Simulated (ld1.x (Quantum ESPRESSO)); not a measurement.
## Logarithmic derivatives: Mg (Z = 12), TM

magnesium (Mg), norm-conserving Troullier–Martins (Kleinman–Bylander form), made with ld1.x (Quantum ESPRESSO) 7.5 (LDA (PZ), scalar-relativistic). Core [He], reference 2s2 2p6 3s1.75 3p0 (charge +0.25). Waves: 2s (bound): rc 0.85 bohr; 2p (bound): rc 0.75 bohr; 3d channel at -0.15 Ry: rc 0.75 bohr. Local part: all-electron potential smoothed inside 0.70 bohr (lloc = -2). Core correction: Bessel-smoothed model core, default radius (core density twice the valence density).

Occupied shells without a wave of their own: 3s. They enter only through the test configuration that unscreens the potential, and ld1.x also counts them in the model core charge.

The phase is arctan(r·u′/u) with u = r·R(r), unwrapped; energies in Ry, scanned from -8 to 5 Ry. A pole is an energy at which the radial function vanishes at the test radius. The pseudo phase is shifted by a multiple of π to meet the all-electron one at the reference energy, and phase errors are pseudo minus all-electron; the curves can meet again beyond the range given. Levels narrower than the energy grid can be missing from the lists of poles.

Q: For each channel, where are the poles, and over which energies does the pseudopotential scatter like the atom?

A:

| channel | radius (bohr) | reference energy (Ry) | poles, all-electron | poles, pseudo | unbroken range about the reference energy with phases within 0.05 rad | phase error 1 Ry above the reference energy (rad) |
| --- | --- | --- | --- | --- | --- | --- |
| s | 0.95 | -5.98 | -1.39 | -1.40 | the whole range | -0.000 |
| p | 0.95 | -3.59 | -0.05 | -0.01 | the whole range | +0.001 |
| d | 0.95 | -0.15 | none | none | the whole range | +0.000 |

ld1.x takes every shell without a wave as core, so the model core holds the 3s electrons as well and exchange and correlation see them twice. This cancels in the reference configuration, but the file is broken for other ones, and its errors say nothing about a proper core correction.

Phases in the s channel:

```csv
E (Ry),all-electron,pseudo
-8.00,0.121,0.120
-7.52,-0.173,-0.174
-7.04,-0.475,-0.475
-6.56,-0.736,-0.736
-6.08,-0.939,-0.939
-5.60,-1.091,-1.091
-5.12,-1.204,-1.204
-4.64,-1.290,-1.290
-4.16,-1.358,-1.358
-3.68,-1.412,-1.412
-3.20,-1.456,-1.456
-2.72,-1.493,-1.493
-2.24,-1.524,-1.525
-1.76,-1.552,-1.552
-1.28,-1.576,-1.577
-0.80,-1.598,-1.598
-0.32,-1.617,-1.618
0.16,-1.635,-1.636
0.64,-1.652,-1.653
1.12,-1.668,-1.669
1.60,-1.683,-1.684
2.08,-1.697,-1.699
2.56,-1.711,-1.713
3.04,-1.724,-1.727
3.52,-1.738,-1.740
4.00,-1.751,-1.754
4.48,-1.764,-1.768
4.96,-1.778,-1.782
```

Run time: the calculation behind this took 1.7 s of wall time on one thread (processor not recorded).
